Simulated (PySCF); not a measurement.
PySCF input (PW6B95/def2-TZVPD):

```python
from pyscf import gto, scf, dft

mol = gto.M(
    atom='''
    Tl    0.00000000    0.00000000    0.00000000
    ''',
    basis='def2-tzvpd',
    ecp='def2-tzvp',
    charge=0,
    spin=1,
    symmetry='D2h',
    verbose=4,
)

mf = dft.UKS(mol, xc='pw6b95').density_fit(auxbasis='def2-universal-jkfit')
mf.grids.level = 3
mf.conv_tol = 1e-9
mf.max_cycle = 100
mf.max_memory = 1500
mf.kernel()
if not mf.converged:
    mf = mf.newton()
    mf.kernel(mf.make_rdm1())
mf.analyze()
```

From its output:

```
macro= 88  E= -172.569837229664  delta_E= 0.0106302  |g|= 0.041876  2 KF 8 JK
macro= 89  E= -172.580456906401  delta_E= -0.0106197  |g|= 0.119192  3 KF 10 JK
macro= 90  E= -172.580482978713  delta_E= -2.60723e-05  |g|= 0.060848  2 KF 6 JK
macro= 91  E= -172.580450953223  delta_E= 3.20255e-05  |g|= 0.0610209  2 KF 6 JK
macro= 92  E= -172.580448957722  delta_E= 1.9955e-06  |g|= 0.063886  2 KF 6 JK
macro= 93  E= -172.580487581328  delta_E= -3.86236e-05  |g|= 0.0541839  2 KF 5 JK
macro= 94  E= -172.580423668288  delta_E= 6.3913e-05  |g|= 0.0637204  2 KF 5 JK
macro= 95  E= -172.580286339322  delta_E= 0.000137329  |g|= 0.0794624  2 KF 8 JK
macro= 96  E= -172.580367945817  delta_E= -8.16065e-05  |g|= 0.169283  2 KF 7 JK
macro= 97  E= -172.580487790834  delta_E= -0.000119845  |g|= 0.103311  2 KF 5 JK
macro= 98  E= -172.579582503352  delta_E= 0.000905287  |g|= 0.0617267  2 KF 9 JK
macro= 99  E= -172.58046426169  delta_E= -0.000881758  |g|= 0.0394789  3 KF 10 JK
Canonicalize SCF orbitals
macro X = 100  E=-172.58046426169  |g|= 0.0394789  total 208 KF 750 JK
SCF not converged.
SCF energy = -172.58046426169 after 100 cycles  <S^2> = 0.75131547  2S+1 = 2.001315
**** SCF Summaries ****
Total Energy =                        -172.580464261689912
Nuclear Repulsion Energy =               0.000000000000000
One-electron Energy =                 -301.570082850343283
Two-electron Energy =                  128.989618588653371
Two-electron Coulomb Energy =          144.004007461664486
```

The run did not converge; its last values are not results.
